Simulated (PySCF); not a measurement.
## How the method moves the gas-phase deprotonation enthalpies of `B1C=CC=C1` (C4H5B)

Atom numbers as in the mapped SMILES `[BH:1]1[CH:2]=[CH:3][CH:4]=[CH:5]1`.

All levels share the PBE0-D3(BJ)/ma-def2-SVP structures and the PBE0-D3(BJ)/ma-def2-SVP thermal terms; only the single-point energies (PySCF) change. Values are gas-phase deprotonation enthalpies (298 K, kJ/mol).

```
                    level    B1    C3    C2   time
       HSE06/ma-def2-TZVP  1622  1630  1677  120 s
 PBE0-D3(BJ)/ma-def2-TZVP  1624  1632  1679      –
   PBE0-D3(BJ)/def2-TZVPD  1625  1633  1680   54 s
     PBE0-D3(BJ)/def2-SVP  1646  1657  1710   12 s
      PBE0-D3(BJ)/cc-pVDZ  1656  1657  1711   13 s
ωB97X-D3(BJ)/ma-def2-TZVP  1662  1658  1695   57 s
       PBE0-D3(BJ)/6-31G*  1689  1684  1739   11 s
```

Times are wall times for all single points of a level on 1 thread of Arm Neoverse N1, a shared host; the dash marks the run that also made the structures. HSE06 ran on a slower path of this set-up, which computes the density-fitting integrals anew in every SCF cycle while the other levels store them. This lengthens the times of such levels.

The widest spread is that of B1: 68 kJ/mol, from 1622 to 1689.

Known limits: the order of B1 and C3 is undecided: the gaps lie inside the method's error (some 10 kJ/mol, one structure a species).

Bases without diffuse functions serve anions poorly.

Differences come from unrounded values, so a last digit can differ from that of the printed terms.
